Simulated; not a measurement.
# Ligand exchange: Sn(CH3)(SH) + BH2(SH) → Sn(SH)2 + BH2(CH3)

Species: Sn(CH3)(SH), singlet; BH2(SH), singlet; Sn(SH)2, singlet; BH2(CH3), singlet. The partners trade CH3 for SH: Sn–CH3 and B–SH bonds give way to Sn–SH and B–CH3.

Shapes, held fixed at every level: PBE0-D4/def2-TZVP. Flexible molecules stand in one conformer, not always the lowest. Programs: an electronic-structure code. Electronic energies: no zero-point or thermal term.

```json
{"level": "r2SCAN-D4/def2-TZVPP", "kind": "meta-GGA", "ΔE (kJ/mol)": "-35.4", "less CCSD(T)/def2-TZVPP": "-11.0", "core time (sum over the molecules)": "17 s"}
{"level": "PBE0-D4/def2-TZVPP", "kind": "global hybrid", "ΔE (kJ/mol)": "-34.2", "less CCSD(T)/def2-TZVPP": "-9.8", "core time (sum over the molecules)": "11 s"}
{"level": "wB97M-V/def2-TZVPP", "kind": "range-separated hybrid", "ΔE (kJ/mol)": "-32.0", "less CCSD(T)/def2-TZVPP": "-7.6", "core time (sum over the molecules)": "38 s"}
{"level": "wB97X-V/def2-TZVPP", "kind": "range-separated hybrid", "ΔE (kJ/mol)": "-32.2", "less CCSD(T)/def2-TZVPP": "-7.8", "core time (sum over the molecules)": "28 s"}
{"level": "MP2/def2-TZVPP", "kind": "perturbation theory", "ΔE (kJ/mol)": "-27.8", "less CCSD(T)/def2-TZVPP": "-3.4", "core time (sum over the molecules)": "–"}
{"level": "CCSD/def2-TZVPP", "kind": "coupled cluster or CI", "ΔE (kJ/mol)": "-26.5", "less CCSD(T)/def2-TZVPP": "-2.1", "core time (sum over the molecules)": "–"}
{"level": "CCSD(T)/def2-TZVPP", "kind": "coupled cluster or CI", "ΔE (kJ/mol)": "-24.4", "less CCSD(T)/def2-TZVPP": "0.0", "core time (sum over the molecules)": "62 s"}
```

The highest level, CCSD(T)/def2-TZVPP, gives ΔE = -24.4 kJ/mol; the levels span -35.4 to -24.4. The column of differences is taken from that level and isn't an error. No measured value is set beside it here. For atoms past krypton def2 sets carry core potentials with scalar relativity. Outer-core shells of Sn are correlated, in sets that cover them unevenly. Core time is wall time times threads, on shared x86 and Arm servers, and rough.

Run times: 23 timed runs behind this (inputs of 5 to 7 atoms) needed 0.55 to 50 s of wall time each (median 3.5 s), on 2 threads of AMD EPYC 7R13 (where recorded), plus one NVIDIA H100 GPU for one of the runs. Of these: PBE0-D4/def2-TZVPP single point (4 runs), 0.55 to 2 s each on 2 threads; wB97X-V/def2-TZVPP single point (4 runs), 1.6 to 4.4 s each on 2 threads; wB97M-V/def2-TZVPP single point (4 runs), 2.1 to 7.5 s each on 2 threads; PBE0-D4/def2-TZVP vibrational analysis (3 runs), 8 to 50 s each on 2 threads. Each time covers all that its run computed. Some hosts and some GPUs were shared with other jobs. The program was a development build.
